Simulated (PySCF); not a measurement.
Levels of Es(68+) from EOM-EA-GCCSD

Reference: closed-shell Es(69+), [Ar] 3d10 4s2; one electron is added. Calculated with PySCF 2.14, two-component X2C-1e with screened spin-orbit coupling, an even-tempered Gaussian basis (17 s from 6 bohr⁻², ratio 2.6; 15 p from 7.8 bohr⁻², ratio 2.6; 10 d from 7.8 bohr⁻², ratio 2.6; 6 f from 8 bohr⁻², ratio 2.8); frozen [Ar]; the 84 highest virtual spinors dropped; of the others 68 kept and the rest restored at second order. No Breit or QED terms. Binding energies in eV.

| level | Koopmans | second order | EOM-CCSD |
| --- | --- | --- | --- |
| 4p1/2 | 5353.9 | 5355.4 | 5355.0 |
| 4p3/2 | 4878.7 | 4880.8 | 4880.8 |

For comparison, the ionisation energy of Es(68+) is 5350 ± 50 eV (theoretical estimate listed by NIST; NIST Atomic Spectra Database, ionization energies).

Timing: the PySCF run behind this took 12 s of wall time on one thread of Arm Neoverse V2. The host was shared with other jobs. Work shared with other runs, such as the integrals, isn't counted.
